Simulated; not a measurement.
Input (RI-MP2/def2-QZVPPD):
A basis named .json is the Basis Set Exchange file of that set.

Input:
```yaml
crystal:
  periodic: [false, false, false]
  atoms:
    - {symbol: W, position_ang: [-0.00000000, -0.00000000, -0.42888623]}
    - {symbol: Cl, position_ang: [0.00000000, 0.00000000, 1.86691652]}
basis:
  gaussian:
    orbitals: def2-QZVPPD.json
    fitting: {mean_field: def2-universal-jkfit, correlation: def2-QZVPPD-RIFIT.json}
magnetization: {spin_polarized: true, initial_magnetization: 5}
correlation: {method: mp2, electrons: outside_noble_gas}
```

End of the output:

```
integrals: 0.10 GiB planned
355 factors; integrals over basis functions are off by at most 1.5e0 eV
444 factors; integrals over basis functions are off by at most 6.0e0 eV
mean field: 0.36 GiB planned
mean field evaluation 1: about -14310.0413 eV, gradient 1.2e1 eV
mean field evaluation 2: about -14311.4907 eV, gradient 5.2e0 eV
mean field evaluation 4: about -14311.9462 eV, gradient 1.2e0 eV
mean field evaluation 8: about -14311.9857 eV, gradient 1.5e-6 eV
mean field evaluation 16: about -14310.5875 eV, gradient 9.1e-1 eV
mean field evaluation 32: about -14311.1599 eV, gradient 2.2e-4 eV
mean field -14311.98567437 eV, -525.9557725209 hartree, gradient 1.5e-6 eV, S^2 8.765987; 8 other end points of the search recorded, 0 dependent functions left out
9 core orbitals not correlated
reference -14311.98567437 eV, -525.9557725209 hartree; 9, 4 occupied and 145, 150 virtual orbitals, 444 factors
second order -8.29064782 eV of doubles, -0.00000000 eV of singles
Total energy: -14320.27632219 eV, -526.2604482086 hartree
```

The spin state was set by rule; other spins were not relaxed.
